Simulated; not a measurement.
The same redistribution along the group Mg, Zn, Cd.

Calculated with an electronic-structure code (gas phase, PBE0-D4/def2-TZVP geometries, no zero-point term in ΔE). CCSD(T)/CBS is the MP2 limit (def2-TZVPP, def2-QZVPP) plus CCSD(T) − MP2 in def2-TZVPP, frozen cores. def2 core potentials past Kr. For Cd, Mg outer-core shells are correlated without core-valence functions, which leaves a few kJ/mol of doubt a bond. Scalar relativity is left out up to krypton. One conformer a species, not always the lowest.

Task: Order these by ΔE at CCSD(T)/CBS, lowest first. (Estimate.)
A. `C[O][Zn][Cl]` + `C[O][Al]([F])[O]C` → `C[O][Zn][F]` + `C[O][Al]([Cl])[O]C`
B. `C[O][Mg][Cl]` + `C[O][Al]([F])[O]C` → `C[O][Mg][F]` + `C[O][Al]([Cl])[O]C`
C. `C[O][Cd][Cl]` + `C[O][Al]([F])[O]C` → `C[O][Cd][F]` + `C[O][Al]([Cl])[O]C`

Result: B (+0.38 eV), A (+0.81 eV), C (+1.05 eV).

Largest T1 diagnostic: 0.018, for `C[O][Cd][F]`.

Wall times of runs on species here: CCSD(T)/def2-TZVPP single point (6 runs), 9.5 s to 3.6 min each. They ran on 2 to 4 threads of various AMD EPYC and Intel Xeon processors (where recorded), plus one NVIDIA H100 GPU for one of the runs. Some shared hosts and GPUs; development build.
